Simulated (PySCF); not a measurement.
AlMe2(nacnacMe), C9H19AlN2.
Geometry (PBE0-D3(BJ)/def2-SVP, Å), atoms numbered from 1 in this order:
```xyz
31
C9H19AlN2 angstrom
Al     0.999    0.016    0.805
C      0.778    0.031    2.770
H     -0.281    0.094    3.073
H      1.298    0.888    3.235
H      1.197   -0.872    3.247
C      2.855    0.033    0.125
H      3.422   -0.861    0.439
H      3.426    0.900    0.502
H      2.899    0.072   -0.977
N     -0.034    1.428   -0.004
C      0.378    2.771    0.346
C     -1.057    1.242   -0.828
C     -1.771    2.439   -1.388
C     -1.521   -0.027   -1.216
C     -1.019   -1.280   -0.822
C     -1.693   -2.500   -1.383
N      0.006   -1.431    0.007
C      0.459   -2.760    0.361
H      0.700    3.357   -0.532
H      1.235    2.722    1.034
H     -0.417    3.339    0.859
H     -2.192    3.059   -0.581
H     -1.078    3.082   -1.954
H     -2.588    2.139   -2.055
H     -2.367   -0.041   -1.902
H     -2.515   -2.227   -2.055
H     -2.097   -3.132   -0.577
H     -0.976   -3.121   -1.944
H      0.821   -3.330   -0.513
H     -0.327   -3.359    0.853
H      1.298   -2.683    1.068
```

Method: PySCF, TDDFT CAM-B3LYP/def2-SVPD, vertical, gas phase, core orbitals frozen in the response.

Kohn–Sham orbitals with the atoms that hold most of them (Löwdin shares over 4%, at most four atoms; ? is withheld):

```json
{"orbital": "HOMO-3", "ε (eV)": "-9.76", "atoms": "N10 22%, N17 22%, C12 11%, C15 11%"}
{"orbital": "HOMO-2", "ε (eV)": "-9.24", "atoms": "C2 22%, C6 22%, Al1 16%, N17 7%"}
{"orbital": "HOMO-1", "ε (eV)": "-8.25", "atoms": "?"}
{"orbital": "HOMO", "ε (eV)": "-6.79", "atoms": "?"}
{"orbital": "LUMO", "ε (eV)": "0.03", "atoms": "C15 20%, C12 20%, N10 14%, N17 14%"}
{"orbital": "LUMO+1", "ε (eV)": "0.80", "atoms": "Al1 30%, C16 6%, C13 6%, C14 4%"}
{"orbital": "LUMO+2", "ε (eV)": "1.38", "atoms": "C13 11%, C16 10%, C11 9%, C18 9%"}
```

Task: Give the leading atoms of the HOMO.

Result: C14 (bonded to 2 C and H) 25%; N10 (bonded to Al and 2 C) 16%; N17 (bonded to Al and 2 C) 16%; C12 (bonded to 2 C and N) 7%. By element: carbon 32% or more, nitrogen 32%.

Task: Which atoms hold the HOMO-1, and with what shares?

Result: C6 (bonded to Al and 3 H) 24%; C2 (bonded to Al and 3 H) 24%; Al1 (bonded to 2 C and 2 N) 16%; C14 (bonded to 2 C and H) 6%. By element: carbon 53% or more, aluminium 16%.

Task: The HOMO–LUMO gap is 6.82 eV. Where does the response calculation put the lowest singlet, and from which orbitals?

Result: S1 is at 4.00 eV (f = 0.245), 2.82 eV below the gap, made of HOMO→LUMO (98%). 

Task: Give energy, strength and leading configuration of S1, S2, S3 and S7, and follow the Löwdin shares of the leading atoms from the occupied to the empty orbital.

Result: 
- S1 (4.00 eV, f 0.245), HOMO→LUMO (98%): C14 25% → at most 15%, N10 16% → 14%, C15 at most 7% → 20%, C12 7% → 20%
- S2 (5.18 eV, f 0.0013), HOMO→LUMO+1 (89%): C14 25% → 4%, N10 16% → at most 5%, Al1 at most 7% → 30%, C16 at most 7% → 6%
- S3 (5.75 eV, f 0.108), HOMO-1→LUMO (99%): C6 24% → at most 15%, C2 24% → at most 15%, C15 at most 6% → 20%, C12 at most 6% → 20%
- S7 (6.32 eV, f 0.0000), HOMO-2→LUMO (93%): C2 22% → at most 15%, C6 22% → at most 15%, C15 at most 7% → 20%, C12 at most 7% → 20%

Löwdin shares depend on the basis, the more so with diffuse functions.

One conformer stands for the species.

Cost: the TDDFT CAM-B3LYP/def2-SVPD run behind this (31 atoms in its input) needed 1.8 min on 2 threads of AMD EPYC 9R45, with a peak memory of 3.2 GiB. The host was shared, so the time is rough.
